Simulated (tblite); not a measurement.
Method: GFN2-xTB as coded in tblite; computed harmonic values from a numerical Hessian at the method's own geometry, unscaled. Errors from tens to a few hundred cm⁻¹ against measured bands are possible. Modes of hydrogen on phosphorus and silicon can be 10 to 20 % off. One conformer each. Thermal functions are those of the rigid rotor and harmonic oscillator, without mixing of conformers.

Question: Order these by their ideal-gas entropy at 200 K and 1 bar, highest first (cal/(mol K)).
A. `O[SiH2]/C=C\CF`
B. `C[P@](=O)(C[SiH3])C(F)(F)F`
C. `[SiH3]C[Si@](N)(P)N=C`
D. `CNC[C@@H]([SiH3])[Si@H](C)F`
E. `C1C(=O)[SiH2]C=C1`

Answer: C (98.6), D (95.2), B (93.9), A (78.4), E (71.0).

```
                     SMILES  atoms  mass (u)  symmetry number  modes under 300 cm⁻¹  ZPE (kcal/mol)  S translation (cal/(mol K))  S rotation  S vibration     S    Cp
     C=N[Si@@](N)(P)C[SiH3]     18    150.02                1                    11            77.7                         39.0        28.6         31.0  98.6  36.3
CNC[C@@H]([SiH3])[Si@H](C)F     22    151.06                1                    11           107.6                         39.0        28.8         27.4  95.2  35.7
 C[P@](=O)(C[SiH3])C(F)(F)F     17    176.00                1                    10            66.2                         39.4        28.8         25.7  93.9  35.1
             O[SiH2]/C=C\CF     13    106.03                1                     5            57.4                         37.9        26.3         14.2  78.4  22.7
            O=C1CC=C[SiH2]1     12     98.02                1                     2            52.3                         37.7        25.7          7.5  71.0  18.9
```

Entropies and Cp are for 200 K and 1 bar.

Timing: 5 timed runs behind this (GFN2-xTB harmonic vibrations; inputs of 12 to 22 atoms) took 0.48 to 1.8 s of wall time each (median 0.85 s), on one thread of various Arm Neoverse and Intel Xeon processors. The hosts were shared with other jobs, which can slow a run.
